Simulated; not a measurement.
Values are calculated unless marked as measured or tabulated.
The copper ion Cu+, configuration [Ar] 3d10. Level of theory: scalar-relativistic Kohn-Sham, Wu-Cohen GGA, spin-polarised, spherical densities, point nucleus (a radial shooting solver on a logarithmic mesh with Libxc functionals).

Unscreened Slater integrals over Kohn-Sham orbitals (cm^-1). They are taken over the spin-up orbitals. Empty in this configuration: 4s.

integral,value
"F0(3d,3d)",206280
"F2(3d,3d)",91447
"F4(3d,3d)",56182
"F0(3d,3p)",231410
"F2(3d,3p)",106010
"G1(3d,3p)",131070
"G3(3d,3p)",78680
"F0(3d,3s)",236250
"G2(3d,3s)",98510
"F0(3d,2p)",299420
"F2(3d,2p)",55147
"G1(3d,2p)",40885
"G3(3d,2p)",23229
"F0(3d,4s)",97159
"G2(3d,4s)",12845
"F0(3p,3p)",264630
"F2(3p,3p)",131610
"F0(3p,3s)",270750
"G1(3p,3s)",178780
"F0(3p,2p)",361200
"F2(3p,2p)",71560
"G0(3p,2p)",27558
"G2(3p,2p)",29012
"F0(3p,4s)",99999
"G1(3p,4s)",5228.6
"F0(3s,3s)",277440
"F0(3s,2p)",370300
"G1(3s,2p)",30134
"F0(3s,4s)",100340
"G0(3s,4s)",3727.4
"F0(2p,2p)",970850
"F2(2p,2p)",457880
"F0(2p,4s)",105710
"G1(2p,4s)",1822.2
"F0(4s,4s)",76746

Cost: the calculation behind this took 0.16 s (wall time) on one thread (processor not recorded).
